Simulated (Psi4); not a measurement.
C3F5, charge +1, singlet, at a GFN2-xTB geometry (a state made from the parent by changing its charge); B2PLYP/STO-3G (Psi4).

The Psi4 input:
```
memory 2 GB

molecule {
1 1
F     2.23853571    1.13805035   -0.65904109
C     1.52229357    0.62936949    0.20176297
C     0.52200835    0.06897735    0.72941571
F     0.17355070   -0.34431065    1.89373400
C    -0.79947371   -0.27767604   -0.34360917
F    -1.78402896    0.37374481    0.17530030
F    -0.52934853    0.10970854   -1.54745426
F    -0.92859439   -1.55764024   -0.25425196
}

set {
  basis sto-3g
}

energy('b2plyp')
print_variables()
```

**Question.** Predict the main parts of the log of this Psi4 run.

**Answer.** 
```
   => Loading Basis Set <=

    Name: STO-3G
    Role: ORBITAL
    Keyword: BASIS

         ---------------------------------------------------------
                                   SCF
               by Justin Turney, Rob Parrish, Andy Simmonett
                          and Daniel G. A. Smith
                              RKS Reference
         ---------------------------------------------------------

  ==> Geometry <==

    Molecular point group: c1
    Full point group: C1

    Geometry (in Angstrom), charge = 1, multiplicity = 1:

       Center              X                  Y                   Z               Mass
    ------------   -----------------  -----------------  -----------------  -----------------
         F            2.244860982673     1.140187878610    -0.656055506752    18.998403162730
         C            1.528618842673     0.631507018610     0.204748553248    12.000000000000
         C            0.528333622673     0.071114878610     0.732401293248    12.000000000000
         F            0.179875972673    -0.342173121390     1.896719583248    18.998403162730
         C           -0.793148437327    -0.275538511390    -0.340623586752    12.000000000000
         F           -1.777703687327     0.375882338610     0.178285883248    18.998403162730
         F           -0.523023257327     0.111846068610    -1.544468676752    18.998403162730
         F           -0.922269117327    -1.555502711390    -0.251266376752    18.998403162730

  Running in c1 symmetry.

  Rotational constants: A =      0.09385  B =      0.05719  C =      0.04366 [cm^-1]
  Rotational constants: A =   2813.49008  B =   1714.59878  C =   1308.92958 [MHz]
  Nuclear repulsion =  402.207006676428364

  Charge       = 1
  Multiplicity = 1
  Electrons    = 62
  Nalpha       = 31
  Nbeta        = 31

  ==> Algorithm <==

  SCF Algorithm Type is DF.
  DIIS enabled.
  MOM disabled.
  Fractional occupation disabled.
  Guess Type is SAD.
  Energy threshold   = 1.00e-06
  Density threshold  = 1.00e-06
  Integral threshold = 1.00e-12

  ==> Primary Basis <==

  Basis Set: STO-3G
    Blend: STO-3G
    Number of shells: 24
    Number of basis functions: 40
    Number of Cartesian functions: 40
    Spherical Harmonics?: true
    Max angular momentum: 1

  ==> DFT Potential <==

   => LibXC <=

    Version 7.1.2
    S. Lehtola, C. Steigemann, M. J. T. Oliveira, and M. A. L. Marques,  SoftwareX 7, 1–5 (2018) (10.1016/j.softx.2017.11.002)

   => Composite Functional: B2PLYP <=

[...]
  @DF-RKS Final Energy:  -603.65371168875470
    Total Energy =                       -603.6537116887546972
[...]

	 --------------------------------------------------------
	                          DF-MP2
	      2nd-Order Density-Fitted Moller-Plesset Theory

	        Rob Parrish, Justin Turney, Andy Simmonett,
	           Ed Hohenstein, and C. David Sherrill
	 --------------------------------------------------------

   => Auxiliary Basis Set <=

  Basis Set: (STO-3G AUX)
    Blend: DEF2-SVP-RI
    Number of shells: 128
    Number of basis functions: 384
    Number of Cartesian functions: 440
    Spherical Harmonics?: true
    Max angular momentum: 3

	 --------------------------------------------------------
	                 NBF =    40, NAUX =   384
	 --------------------------------------------------------
	   CLASS    FOCC     OCC    AOCC    AVIR     VIR    FVIR
	   PAIRS       0      31      31       9       9       0
	 --------------------------------------------------------

	-----------------------------------------------------------
	 ==================> DF-MP2 Energies <====================
	-----------------------------------------------------------
	 Reference Energy          =    -603.6537116887546972 [Eh]
	 Singles Energy            =      -0.0000000000000000 [Eh]
	 Same-Spin Energy          =      -0.1025325093698958 [Eh]
	 Opposite-Spin Energy      =      -0.3215970296781165 [Eh]
	 Correlation Energy        =      -0.4241295390480123 [Eh]
	 Total Energy              =    -604.0778412278027645 [Eh]
	-----------------------------------------------------------
	 ================> DF-SCS-MP2 Energies <==================
	-----------------------------------------------------------
	 SCS Same-Spin Scale       =       0.3333333333333333 [-]
	 SCS Opposite-Spin Scale   =       1.2000000000000000 [-]
	 SCS Same-Spin Energy      =      -0.0341775031232986 [Eh]
	 SCS Opposite-Spin Energy  =      -0.3859164356137398 [Eh]
	 SCS Correlation Energy    =      -0.4200939387370384 [Eh]
	 SCS Total Energy          =    -604.0738056274917653 [Eh]
	-----------------------------------------------------------

    B2PLYP Energy Summary
    ---------------------
    DFT Reference Energy                  =  -603.6537116887546972
    Scaled MP2 Correlation                =    -0.1145149755429633
    @Final double-hybrid DFT total energy =  -603.7682266642976856

  Variable Map:
  ----------------------------------------------------------------------------
[...]
  Array Variable Map:
  ----------------------------------------------------------------------------
[...]
[...]
```
